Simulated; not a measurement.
Spin states of RhH3, started trigonal planar. Each multiplicity (1, 3) was relaxed separately, from its own r2SCANh/def2-TZVP with def2 ECPs geometry; that of the singlet:

```xyz
4

Rh    -0.0740     0.0043     0.7112
H      1.1795     0.0000    -0.1170
H     -0.5534     1.0034    -0.3032
H     -0.5521    -1.0077    -0.2910
```

Charge 0. Energies are electronic, without zero-point terms. Runs at multiplicity 5 are not shown (unconverged, doubtful or too high), so this orders the listed states alone. The multiplicity alone is fixed; the spatial state is the one that the search reached.

Results with CCSD(T)/def2-TZVP with def2 ECPs (restricted for the singlet, unrestricted otherwise):

```tsv
state	ΔE (kcal/mol)	<S²> of the reference	point group	bonding	Hessian
singlet	0.0	0.00	C3v	same bonds, pyramidal, angles summing to 251°	minimum
triplet	33.5	2.03	C2v	same bonds, planar, fan-shaped with all three H on one side of Rh	minimum
```

- singlet: distances Rh1–H2 1.508 Å, Rh1–H3 1.508 Å, Rh1–H4 1.508 Å; angles at Rh1 84, 84, 84°.
- triplet: distances Rh1–H2 1.510 Å, Rh1–H3 1.596 Å, Rh1–H4 1.596 Å; angles at Rh1 66, 66, 131°.

Frozen orbitals beyond the core potentials: 0. Spin–orbit coupling is left out, which matters for heavy atoms.
